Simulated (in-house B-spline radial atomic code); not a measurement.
Whole-atom quantities along the 13-electron series, configuration [Ne] 3s2 3p1. Computed with a B-spline radial code for spherical atoms: non-relativistic Hartree-Fock, average of the configuration, point nuclei.

This level leaves out relativity, spin-orbit splitting included, which matters for heavy ions.

| ion | Z | E/Z² (Eh) | Σ<r²> (bohr²) | n(0)/Z³ (bohr⁻³) | Lamb diamagnetic shielding (ppm) | repulsion over attraction |
| --- | --- | --- | --- | --- | --- | --- |
| Ac76+ | 89 | -2.0392 | 0.12535 | 0.72144 | 6639.28 | 0.029551 |
| Th77+ | 90 | -2.0406 | 0.12238 | 0.72163 | 6716.2 | 0.02923 |
| Pa78+ | 91 | -2.042 | 0.11952 | 0.72182 | 6793.12 | 0.028915 |
| U79+ | 92 | -2.0433 | 0.11675 | 0.72201 | 6870.04 | 0.028607 |
| Np80+ | 93 | -2.0446 | 0.11408 | 0.7222 | 6946.96 | 0.028306 |
| Pu81+ | 94 | ? | ? | ? | ? | ? |
| Am82+ | 95 | -2.0471 | 0.10901 | 0.72256 | 7100.8 | 0.027722 |
| Cm83+ | 96 | ? | ? | ? | ? | ? |
| Bk84+ | 97 | -2.0495 | 0.10426 | 0.7229 | 7254.64 | 0.027162 |
| Cf85+ | 98 | -2.0507 | 0.10201 | 0.72307 | 7331.56 | 0.02689 |
| Es86+ | 99 | -2.0518 | 0.099826 | 0.72323 | 7408.48 | 0.026624 |
| Fm87+ | 100 | -2.0529 | 0.097711 | 0.72339 | 7485.4 | 0.026362 |
| Md88+ | 101 | -2.054 | 0.095664 | 0.72355 | 7562.31 | 0.026106 |
| No89+ | 102 | ? | ? | ? | ? | ? |
| Lr90+ | 103 | -2.0562 | 0.091757 | 0.72386 | 7716.15 | 0.025609 |
| Rf91+ | 104 | -2.0572 | 0.089893 | 0.724 | 7793.07 | 0.025367 |
| Db92+ | 105 | -2.0582 | 0.088085 | 0.72415 | 7869.99 | 0.02513 |
| Sg93+ | 106 | -2.0592 | 0.086332 | 0.72429 | 7946.91 | 0.024897 |

(1) Fill in the row of Pu81+.

(2) Fill in the row of Cm83+.

(3) Fill in the row of No89+.

(4) With what power of Z does the column «Σ<r²> (bohr²)» change over this range?

## Answers

(1) E/Z² (Eh): -2.0458; Σ<r²> (bohr²): 0.1115; n(0)/Z³ (bohr⁻³): 0.72238; Lamb diamagnetic shielding (ppm): 7023.88; repulsion over attraction: 0.028011.

(2) E/Z² (Eh): -2.0483; Σ<r²> (bohr²): 0.1066; n(0)/Z³ (bohr⁻³): 0.72273; Lamb diamagnetic shielding (ppm): 7177.72; repulsion over attraction: 0.027439.

(3) E/Z² (Eh): -2.0551; Σ<r²> (bohr²): 0.09368; n(0)/Z³ (bohr⁻³): 0.7237; Lamb diamagnetic shielding (ppm): 7639.23; repulsion over attraction: 0.025855.

(4) A fit of the logarithm of its size against log Z from Z = 89 to 106 has slope -2.13. Unscreened non-relativistic hydrogenic orbitals would give -2.

Time and hardware: 18 timed runs behind this took 0.02 to 0.13 s of wall time each (median 0.04 s), on one thread (processor not recorded).
